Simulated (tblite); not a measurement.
C₇H₁₅, charge +1, singlet, at a GFN2-xTB geometry (a state made from the parent by changing its charge); GFN1-xTB (tblite).

tblite was given this input:
```
$ tblite run mol.xyz --method gfn1 --charge 1 --spin 0 --efield 0,0,0.1 --json tblite.json --no-restart

# file mol.xyz
22

C      2.93156522    -0.83185398     1.01251503
C      2.26884879    -0.23197949    -0.22489469
C      1.25953278     0.76974812     0.00572995
C      0.10591442     0.97337014    -0.80886193
C     -0.86202049     0.07167935     0.05920992
C     -2.28172790     0.22066413    -0.50761965
C     -3.22209799    -0.67730605     0.28378155
H      2.23150466    -1.48014098     1.53368996
H      3.26479907    -0.05936472     1.70019209
H      3.79191162    -1.42769989     0.72414742
H      1.95620691    -0.99491178    -0.94376323
H      3.04338467     0.36171671    -0.75153622
H      1.35630032     1.36849555     0.90753640
H     -0.28779027     1.98725508    -0.80767628
H      0.16535363     0.56456679    -1.81506205
H     -0.86628763     0.38496040     1.10352167
H     -0.55349450    -0.97140043     0.00011014
H     -2.60603454     1.25815471    -0.42992019
H     -2.28933410    -0.06544629    -1.55940417
H     -3.25016264    -0.39503852     1.33289034
H     -4.22584045    -0.57545062    -0.12235013
H     -2.93060553    -1.72162958     0.20846343
```

Q: Predict the main parts of the log of this tblite run.

A: 
```
xTB calculator
 | screened Coulomb repulsion
 | Coulomb electrostatics
 |  * isotropic Klopman-Ohno-Mataga-Nishimoto electrostatics
 |  * onsite third-order electrostatics
 | DFT-D3(BJ) dispersion correction
 | Interactions (1)
 | [1] electric field

halogen bonding energy    0.0000000000000E+00 Eh
repulsion energy          3.4369945419663E-01 Eh
dispersion energy        -8.1824165035004E-03 Eh
interaction energy        0.0000000000000E+00 Eh
number of electrons       4.2000000000000E+01 e
integral cutoff           1.9731147476801E+01 bohr

------------------------------------------------------------
  cycle        total energy    energy error   density error
------------------------------------------------------------
      1     -22.36024300590  -2.2695760E+01   3.5265982E-01
      2     -22.38714253026  -2.6899524E-02   2.0872726E-01
      3     -22.38187947779   5.2630525E-03   3.5739283E-02
      4     -22.38933680367  -7.4573259E-03   2.5750663E-03
      5     -22.38937955827  -4.2754608E-05   9.6286380E-04
      6     -22.38938450665  -4.9483742E-06   2.2813115E-04
      7     -22.38938490885  -4.0220502E-07   4.2122302E-05
      8     -22.38938491613  -7.2783770E-09   9.6614190E-06
------------------------------------------------------------

electronic energy        -2.2724901953825E+01 Eh
total energy             -2.2389384916132E+01 Eh

Post processing:
 | Mayer-Wiberg bond orders

[Info] JSON dump of results written to 'tblite.json'
```
